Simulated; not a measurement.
**Nudged elastic band run: FH₂NOSi**

Input:

```yaml
crystal:
  periodic: [false, false, false]
  atoms:
    - { symbol: "N", position_ang: [-0.34234, 1.126637, -0.681323] }
    - { symbol: Si, position_ang: [-0.07285, -0.3187, -0.122166] }
    - { symbol: O, position_ang: [0.676438, -0.585479, 1.279238] }
    - { symbol: F, position_ang: [-0.398494, -1.761477, -0.66753] }
    - { symbol: H, position_ang: [-0.807428, 1.326951, -1.552624] }
    - { symbol: H, position_ang: [0.944663, 0.212059, 1.744405] }
basis:
  gaussian: { orbitals: def2-TZVP }
hamiltonian:
  xc: pbe0
  dispersion: d4
neb:
  order_check: false
  images: 5
  f_tol: 0.05
  max_iterations: 60
  spring: 20.0
  final_atoms:
    - { symbol: "N", position_ang: [-0.60459231, 0.73890079, -1.15211706] }
    - { symbol: Si, position_ang: [-0.10968674, -0.40068531, -0.18720804] }
    - { symbol: O, position_ang: [0.65499665, -0.49607718, 1.2357263] }
    - { symbol: F, position_ang: [-0.34819333, -1.90410551, -0.56831302] }
    - { symbol: H, position_ang: [-0.48727329, 1.72394077, -0.97474433] }
    - { symbol: H, position_ang: [0.89473802, 0.33801745, 1.64665615] }
  initial_path:
    images:
      - { positions_ang: [[-0.34234, 1.126637, -0.681323], [-0.07285, -0.3187, -0.122166], [0.676438, -0.585479, 1.279238], [-0.398494, -1.761477, -0.66753], [-0.807428, 1.326951, -1.552624], [0.944663, 0.212059, 1.744405]] }
      - { positions_ang: [[-0.26270362, 1.0787291, -0.80816438], [-0.05181532, -0.34908558, -0.17018729], [0.63197879, -0.55641006, 1.2641057], [-0.37995885, -1.82290161, -0.62666189], [-0.84362768, 1.41090353, -1.38232104], [0.90611567, 0.23875561, 1.7232289]] }
      - { positions_ang: [[-0.18306723, 1.0308212, -0.93500577], [-0.03078063, -0.37947116, -0.21820857], [0.58751957, -0.52734112, 1.2489734], [-0.36142369, -1.88432622, -0.58579378], [-0.87982735, 1.49485607, -1.21201808], [0.86756834, 0.26545223, 1.70205281]] }
      - { positions_ang: [[-0.10343085, 0.98291329, -1.06184715], [-0.00974595, -0.40985674, -0.26622986], [0.54306036, -0.49827218, 1.23384109], [-0.34288854, -1.94575083, -0.54492566], [-0.91602703, 1.5788086, -1.04171513], [0.82902101, 0.29214884, 1.68087671]] }
      - { positions_ang: [[-0.27048467, 0.90157579, -1.09193712], [-0.04305955, -0.4067996, -0.23988925], [0.58037245, -0.49754051, 1.2344695], [-0.3446568, -1.93186905, -0.55272145], [-0.77310912, 1.62718599, -1.01939153], [0.85092668, 0.30743838, 1.66946986]] }
      - { positions_ang: [[-0.43753849, 0.82023829, -1.12202709], [-0.07637314, -0.40374245, -0.21354865], [0.61768455, -0.49680884, 1.2350979], [-0.34642507, -1.91798728, -0.56051724], [-0.6301912, 1.67556338, -0.99706793], [0.87283235, 0.32272791, 1.65806301]] }
      - { positions_ang: [[-0.60459231, 0.73890079, -1.15211706], [-0.10968674, -0.40068531, -0.18720804], [0.65499665, -0.49607718, 1.2357263], [-0.34819333, -1.90410551, -0.56831302], [-0.48727329, 1.72394077, -0.97474433], [0.89473802, 0.33801745, 1.64665615]] }
```

Command:

```bash
$ dft run input.yaml --threads 2 --pin off --max-ram 3072MiB --backend cpu --events-out ev --progress --plain --runs-dir out
```

Output, in part (warnings, iteration lines, the closing report on the highest movable image, with atoms numbered from 0):

```
NEB end point (image 0): max|allowed force component| = 7.865e-3 eV/Å (the criterion of neb.relax_end_points is 1.000e-2)
NEB end point (image 6): max|allowed force component| = 1.333e-3 eV/Å (the criterion of neb.relax_end_points is 1.000e-2)
NEB iter   1: max|band force component| = 8.811e0 eV/Å  barrier→ = 0.7829 eV  barrier← = 0.6968 eV  Δτ_max = 0.1958 Å  (192 SCF iters)
NEB iter   2: max|band force component| = 1.137e0 eV/Å  barrier→ = 0.4137 eV  barrier← = 0.3276 eV  Δτ_max = 0.0608 Å  (177 SCF iters)
NEB iter   3: max|band force component| = 5.198e-1 eV/Å  barrier→ = 0.3251 eV  barrier← = 0.2390 eV  Δτ_max = 0.0680 Å  (157 SCF iters)
NEB iter   4: max|band force component| = 4.804e-1 eV/Å  barrier→ = 0.2607 eV  barrier← = 0.1746 eV  CI = image 3  Δτ_max = 0.0580 Å  (163 SCF iters)
NEB iter   5: max|band force component| = 3.335e-1 eV/Å  barrier→ = 0.2408 eV  barrier← = 0.1547 eV  CI = image 3  Δτ_max = 0.0525 Å  (160 SCF iters)
NEB iter   6: max|band force component| = 2.451e-1 eV/Å  barrier→ = 0.2194 eV  barrier← = 0.1333 eV  CI = image 3  Δτ_max = 0.0809 Å  (159 SCF iters)
NEB iter   7: max|band force component| = 2.727e-1 eV/Å  barrier→ = 0.2015 eV  barrier← = 0.1154 eV  CI = image 3  Δτ_max = 0.0400 Å  (155 SCF iters)
NEB iter   8: max|band force component| = 1.569e-1 eV/Å  barrier→ = 0.1948 eV  barrier← = 0.1087 eV  CI = image 3  Δτ_max = 0.0398 Å  (157 SCF iters)
NEB iter   9: max|band force component| = 2.656e-1 eV/Å  barrier→ = 0.1911 eV  barrier← = 0.1050 eV  CI = image 3  Δτ_max = 0.0198 Å  (159 SCF iters)
NEB iter  10: max|band force component| = 1.399e-1 eV/Å  barrier→ = 0.1907 eV  barrier← = 0.1046 eV  CI = image 3  Δτ_max = 0.0198 Å  (160 SCF iters)
NEB iter  11: max|band force component| = 1.242e-1 eV/Å  barrier→ = 0.1894 eV  barrier← = 0.1033 eV  CI = image 3  Δτ_max = 0.0198 Å  (161 SCF iters)
NEB iter  12: max|band force component| = 8.647e-2 eV/Å  barrier→ = 0.1887 eV  barrier← = 0.1026 eV  CI = image 3  Δτ_max = 0.0099 Å  (165 SCF iters)
NEB iter  13: max|band force component| = 5.199e-2 eV/Å  barrier→ = 0.1881 eV  barrier← = 0.1020 eV  CI = image 3  Δτ_max = 0.0099 Å  (166 SCF iters)
NEB iter  14: max|band force component| = 4.236e-2 eV/Å  barrier→ = 0.1873 eV  barrier← = 0.1012 eV  CI = image 3  Δτ_max = 0.0099 Å  (166 SCF iters)
NEB iter  15: max|band force component| = 3.948e-2 eV/Å  barrier→ = 0.1868 eV  barrier← = 0.1008 eV  CI = image 3  Δτ_max = 0.0107 Å  (32 SCF iters)
NEB iter  16: max|band force component| = 1.038e-1 eV/Å  barrier→ = 0.1867 eV  barrier← = 0.1006 eV  CI = image 3  Δτ_max = 0.0199 Å  (33 SCF iters)
NEB iter  17: max|band force component| = 7.827e-2 eV/Å  barrier→ = 0.1866 eV  barrier← = 0.1005 eV  CI = image 3  Δτ_max = 0.0097 Å  (164 SCF iters)
NEB iter  18: max|band force component| = 4.311e-2 eV/Å  barrier→ = 0.1863 eV  barrier← = 0.1002 eV  CI = image 3  Δτ_max = 0.0092 Å  (343 SCF iters)
NEB iter  19: max|band force component| = 1.095e-1 eV/Å  barrier→ = 0.1864 eV  barrier← = 0.1003 eV  CI = image 3  Δτ_max = 0.0070 Å  (33 SCF iters)
NEB iter  20: max|band force component| = 3.945e-2 eV/Å  barrier→ = 0.1864 eV  barrier← = 0.1003 eV  CI = image 3  Δτ_max = 0.0000 Å  (395 SCF iters)
Total energy: -14159.51460632 eV, -520.3525641184 hartree
Atom 0 at    -0.476389     0.856784    -0.920515 Å, force     0.000460     0.003686     0.015842 eV/Å
Atom 1 at    -0.064639    -0.390139    -0.149024 Å, force     0.000340    -0.000960    -0.007104 eV/Å
Atom 2 at     0.658326    -0.571387     1.284788 Å, force    -0.001356     0.000848    -0.001185 eV/Å
Atom 3 at    -0.257073    -1.878248    -0.619393 Å, force     0.000023    -0.001526     0.000206 eV/Å
Atom 4 at    -0.719898     1.727398    -1.326490 Å, force     0.000679    -0.002933    -0.007095 eV/Å
Atom 5 at     0.859663     0.255584     1.730633 Å, force    -0.000146     0.000886    -0.000665 eV/Å
Dipole moment:     0.140685     0.302915     0.315188 e Å
```

It converged. The band force fell under the threshold earlier too, but the program's further tests of the path sent the band on. Another band between the same ends (5 images) ends at a top of the same energy, where a vibrational analysis finds 1 clearly imaginary mode.

Final band (atoms are numbered from 1 in the order of the input):

| image | path coordinate (Å) | energy (kcal/mol) | angle H5–N1–Si2 (°) |
| --- | --- | --- | --- |
| 0 | 0.00 | 0.0 | 125 |
| 1 | 0.23 | 0.8 | 140 |
| 2 | 0.45 | 3.0 | 162 |
| 3 | 0.68 | 4.3 | 173 |
| 4 | 0.86 | 3.6 | 154 |
| 5 | 1.05 | 2.4 | 136 |
| 6 | 1.23 | 2.0 | 124 |

Time of the run: 3.2 min on 2 threads of Arm Neoverse V1, on a shared host, peak memory 0.24 GiB.
